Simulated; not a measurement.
Tb+, 64 electrons, occupied as [Kr] 4d10 4f9 5s1.75 5p6 6s1 5f0.25 (fractional occupations, a model configuration). Calculated with a radial shooting solver on a logarithmic mesh with Libxc functionals: non-relativistic Kohn-Sham, r2SCAN, spin-polarised, spherical densities, point nucleus; open shells are filled with parallel spins first (spin-orbit coupling, left out, can overturn this in heavy ions); meta-GGA in the generalised Kohn-Sham scheme; relativity is left out, which matters for an element this heavy.

Unscreened Slater integrals over Kohn-Sham orbitals (hartree). They are taken over the spin-up orbitals.

integral        value
F0(5f,5f)    0.078688
F2(5f,5f)    0.043692
F4(5f,5f)    0.029182
F6(5f,5f)    0.021604
F0(5f,6s)    0.098065
G3(5f,6s)   0.0065859
F0(5f,4f)    0.099196
F2(5f,4f)   0.0016452
F4(5f,4f)  0.00026337
F6(5f,4f)  0.00013752
G0(5f,4f)  0.00027042
G2(5f,4f)  0.00022313
G4(5f,4f)  0.00015158
G6(5f,4f)  0.00011167
F0(5f,5p)    0.098999
F2(5f,5p)   0.0045862
G2(5f,5p)  0.00026721
G4(5f,5p)  0.00018759
F0(6s,6s)     0.23367
F0(6s,4f)     0.30310
G3(6s,4f)   0.0095005
F0(6s,5p)     0.28922
G1(6s,5p)    0.019760
F0(4f,4f)      1.1291
F2(4f,4f)     0.52957
F4(4f,4f)     0.33092
F6(4f,4f)     0.23770
F0(4f,5p)     0.68713
F2(4f,5p)     0.22840
G2(4f,5p)     0.11583
G4(4f,5p)    0.089601
F0(5p,5p)     0.56869
F2(5p,5p)     0.30638

Derived for the open shells (J is the average intra-shell exchange parameter used in DFT+U). 4f: F4/F2 = 0.625, F6/F2 = 0.449, J = (286 F2 + 195 F4 + 250 F6)/6435 = 0.04280 hartree. 5f: F4/F2 = 0.668, F6/F2 = 0.494, J = (286 F2 + 195 F4 + 250 F6)/6435 = 0.003665 hartree.

Timing: the run behind this needed 0.2 s of wall time on one thread (processor not recorded).
